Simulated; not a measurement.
Reaction (formal exchange of groups at a C–N bond): `CCNC(C)(C)C` + `C[SiH3]` → `CC[SiH2]C` + `CC(C)(C)N`

Calculated with an electronic-structure code (gas phase, PBE0-D4/def2-TZVP geometries, no zero-point term in ΔE). CBS: MP2 limit from def2 TZ/QZ plus the TZ coupled-cluster correction, frozen cores. This one scheme is used for every species. Functionals use def2-TZVPP. One conformer a species, not always the lowest.

```json
{"level": "PBE0", "ΔE (eV)": "-0.73"}
{"level": "r2SCANh", "ΔE (eV)": "-0.73"}
{"level": "CAM-B3LYP", "ΔE (eV)": "-0.69"}
{"level": "MP2/CBS(def2)", "ΔE (eV)": "-0.73"}
```

(1) What does CCSD(T)/CBS give? (Estimate.)

Largest T1 diagnostic among the species: 0.010.

Answers

(1) Computed: -0.70 eV. The listed levels differ from it by -0.03, -0.03, 0.01, -0.03 eV.

The D4 term adds +0.05 eV with B3LYP and +0.03 eV with PBE0; it sums over pairs of atoms, weighted by their polarisabilities, and B3LYP, whose exchange is more repulsive, gets the larger term. At CCSD(T), def2-SVP lies +0.19 eV from the extrapolated value and def2-TZVPP +0.03 eV.

B3LYP here is the variant with VWN-RPA as its local correlation; programs differ in this.

CCSD(T)/CBS has its own doubt, a few kJ/mol and more with outer-core shells, so smaller differences from it don't rank the levels.

Wall-clock times of runs on species here (8 to 22 atoms): PBE0-D4/def2-TZVPP single point (4 runs), 0.7 to 6.5 s each on 3 to 4 threads, plus one NVIDIA H100 GPU for one of the runs; PBE0-D4/def2-TZVP vibrational analysis (3 runs), 18 s to 5.1 min each on 4 threads. They ran on Arm Neoverse V2 or Intel Xeon Platinum 8488C (where recorded). Some hosts and some GPUs were shared with other jobs. The program was a development build.
